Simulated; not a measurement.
Reactions of C2H4BN, SMILES `C#CBN`.

Isolated molecules relaxed with PBE0-D4/def2-TZVP; ΔE leaves out vibrations. CCSD(T)/CBS is the MP2 limit (def2-TZVPP, def2-QZVPP) plus CCSD(T) − MP2 in def2-TZVPP, frozen cores. This one scheme is used for every species. DFT in def2-TZVPP. B3LYP here is the variant with VWN-RPA as its local correlation; programs differ in this. def2 core potentials past Kr. For Br, Te outer-core shells are correlated without core-valence functions, which leaves a few kJ/mol of doubt a bond. Scalar relativity is left out up to krypton. One conformer a species, not always the lowest.

```tsv
reaction	B3LYP-D4 (eV)	CCSD(T)/CBS(def2) (eV)
`C#CBN` + `F[SiH2]P` → `C#CBP` + `N[SiH2]F`	0.59	0.58
`C#CBN` + `[ZnH2]` → `C#C[BH][ZnH]` + NH₃	1.61	1.57
`C#CBN` + `[CH3][AlH][OH]` → `[CH3][AlH][O]BN` + `C#C`	-0.69	-0.68
`C#CBN` + `FB[SiH2]Cl` → `NB[SiH2]Cl` + `C#CBF`	-0.14	-0.15
`C#CBN` + `NC[TeH]` → `NBCN` + `C#C[TeH]`	0.56	0.52
`C#CBN` + HBr → `NBBr` + `C#C`	-0.27	-0.35
```

Largest T1 diagnostic: 0.017, for `C#CBP`.

Wall times of runs on species here: PBE0-D4/def2-TZVP vibrational analysis (17 runs), 3.5 s to 2.8 min each. They ran on 2 threads of various AMD EPYC, Arm Neoverse and Intel Xeon processors (where recorded). Some shared hosts; development build.
